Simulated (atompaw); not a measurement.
# Building the PAW (atompaw) potential for Rn (PBE, scalar-relativistic).

Rn (Z = 86), PAW, made with atompaw 4.2.0.5 (PBE, scalar-relativistic). Core [Xe] 4f14 5d10, reference 6s2 6p4 (charge +2). Waves: 6s (bound): rc 1.90 bohr; 6s channel at 1 Ry: rc 1.90 bohr; 6p (bound): rc 1.90 bohr; 6p channel at -0.1 Ry: rc 1.90 bohr; 6d channel at 0.3 Ry: rc 1.90 bohr; 6d channel at 1.9 Ry: rc 1.90 bohr. Local part: bessel scheme, radius 1.85 bohr. Core correction: smooth core density matched at 1.50 bohr. Augmentation charge: sinc compensation charge, radius 1.65 bohr; PAW radius 1.90 bohr; waves and projectors: custom polynom2 7 10 vanderbiltortho.

All-electron outer shells of the reference configuration (PBE, scalar-relativistic, ld1.x):

```csv
shell,level (eV),outermost node (bohr),outermost maximum (bohr)
6s,-40.53,0.90,1.62
6p,-24.95,1.04,1.98
```

(1) Does this generation succeed?

Results:

(1) No. atompaw 4.2.0.5 stopped with "atompaw: The overlap operator has at least one negative eigenvalue!": the overlap operator built from these waves and projectors is not positive definite.

Time and hardware: the atompaw run behind this lasted 9.1 s of wall time on one thread (processor not recorded).
